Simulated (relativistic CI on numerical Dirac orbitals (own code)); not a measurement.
**Slater and spin-orbit integrals, Ts¹⁰⁹⁺**

Computed by Dirac-Coulomb-Breit CI, orbitals from a KLI potential per configuration, model QED (radiative potential, 1s self-energy scaled to tabulated hydrogen-like ionisation energies up to Z = 110 and extrapolated), unscaled Slater integrals (own radial code, finite nucleus).

Slater integrals F^k, G^k are unscaled and averaged over j, outside the closed core 1s2; ζ comes from projecting the Hamiltonian with its Breit term on Σ l·s of the shell.

- 2s2 2p4: F^2(2p,2p) = 2.3729e+06, ζ(2p) = 7.7463e+07 cm⁻¹; <r>(2p) = 0.03656, <r^2>(2p) = 0.001709 (bohr units).
- 2s 2p5: G^1(2s,2p) = 2.8147e+06, ζ(2p) = 7.7511e+07 cm⁻¹; <r>(2s) = 0.03617, <r^2>(2s) = 0.001624, <r>(2p) = 0.03657, <r^2>(2p) = 0.00171 (bohr units).
- 2s2 2p3 3s: F^2(2p,2p) = 2.3813e+06, ζ(2p) = 7.8017e+07, G^1(2p,3s) = 316420 cm⁻¹; <r>(2p) = 0.03643, <r^2>(2p) = 0.001697, <r>(3s) = 0.09101, <r^2>(3s) = 0.009645 (bohr units).

Averages of the first 10 configurations, taken without configuration mixing, which lowers the lowest level and can move excited configurations by several eV; other configurations of the list can lie among them:

```csv
Configuration,Parity,States,Average energy above the lowest level (eV)
2s2 2p4,even,15,9597.7
2s 2p5,odd,12,19910.9
2p6,even,1,30350.6
2s2 2p3 3s,odd,40,34416.6
2s2 2p3 3p,even,120,37413.3
2s2 2p3 3d,odd,200,39469.7
2p5 3s,odd,12,55114.8
2s 2p4 3s,even,60,44702.2
2s2 2p3 4s,odd,40,45717.9
2p5 3p,even,36,58077.8
```

Timing: the calculation behind this took 2 s on one thread (processor not recorded).
